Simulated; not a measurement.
All-electron atom: Md3+ in [Rn] 5f12.

All-electron calculation, Dirac Kohn-Sham, PBE, spin-unpolarised, spherical densities, point nucleus; open shells are shared between the two j in proportion to 2j + 1. Program: a radial shooting solver on a logarithmic mesh with Libxc functionals.

Energy parts (eV):
total: -975699.66
kinetic: 1275801.53
electron-nucleus: -2591745.31
Hartree: 355804.45
exchange-correlation: -15560.33

Orbitals (lengths in bohr, moments of r in powers of bohr; r(max) is where P^2 peaks; r(90%) holds 90 % of the orbital's charge):
| orbital | occ. | eigenvalue (eV) | r(90%) | r(max) |
|---|---|---|---|---|
| 1s1/2 | 2 | -146273.1 | 0.0221 | 0.006739 |
| 2s1/2 | 2 | -28360.65 | 0.0775 | 0.04172 |
| 2p1/2 | 2 | -27406.92 | 0.0665 | 0.02889 |
| 2p3/2 | 4 | -21236.80 | 0.0819 | 0.03909 |
| 3s1/2 | 2 | -7384.496 | 0.188 | 0.1186 |
| 3p1/2 | 2 | -6955.090 | 0.181 | 0.1092 |
| 3p3/2 | 4 | -5498.589 | 0.209 | 0.1292 |
| 3d3/2 | 4 | -4852.904 | 0.186 | 0.09856 |
| 3d5/2 | 6 | -4575.971 | 0.194 | 0.1037 |
| 4s1/2 | 2 | -2000.095 | 0.393 | 0.2629 |
| 4p1/2 | 2 | -1802.247 | 0.393 | 0.2582 |
| 4p3/2 | 4 | -1405.060 | 0.448 | 0.2959 |
| 4d3/2 | 4 | -1101.475 | 0.449 | 0.2824 |
| 4d5/2 | 6 | -1031.554 | 0.464 | 0.2927 |
| 4f5/2 | 6 | -631.5140 | 0.456 | 0.2438 |
| 4f7/2 | 8 | -611.9745 | 0.463 | 0.2482 |
| 5s1/2 | 2 | -484.1090 | 0.783 | 0.5337 |
| 5p1/2 | 2 | -402.3660 | 0.813 | 0.5445 |
| 5p3/2 | 4 | -298.5856 | 0.929 | 0.6191 |
| 5d3/2 | 4 | -181.1062 | 1.03 | 0.6536 |
| 5d5/2 | 6 | -165.8203 | 1.08 | 0.6767 |
| 6s1/2 | 2 | -91.4102 | 1.73 | 1.114 |
| 6p1/2 | 2 | -66.7143 | 1.94 | 1.204 |
| 6p3/2 | 4 | -50.0254 | 2.31 | 1.415 |
| 5f5/2 | 5.14286 | -36.6969 | 1.61 | 0.7927 |
| 5f7/2 | 6.85714 | -34.4271 | 1.67 | 0.8094 |

The highest occupied level is 5f7/2 at -34.427 eV. Summed over all electrons, <r^2> = 47.63 bohr^2, which gives a Langevin (diamagnetic) susceptibility term of -37.7 x 10^-6 cm^3/mol. The density falls to 0.001 e/bohr^3 at r = 3.30 bohr.

The run behind this took 0.29 s of wall time on one thread (processor not recorded).
